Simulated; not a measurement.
In V, configuration [Ar] 3d10 4p6 4d9 4f2 (not the ground configuration). Method: Dirac Kohn-Sham, PW91, spin-unpolarised, spherical densities, point nucleus; open shells are shared between the two j in proportion to 2j + 1; computed with a radial shooting solver on a logarithmic mesh with Libxc functionals.

X-ray form factor f0, the Fourier transform of the density (f0(0) = 45):

sin(theta)/lambda (1/angstrom)  f0 (electrons)
0.05                                    44.447
0.1                                     42.954
0.15                                    40.868
0.2                                     38.495
0.25                                    36.025
0.3                                     33.576
0.4                                     29.065
0.5                                     25.380
0.6                                     22.570
0.8                                     18.780
1                                       16.063
1.25                                    13.074
1.5                                     10.489
2                                        7.123

The run behind this took 0.15 s (wall time) on one thread (processor not recorded).
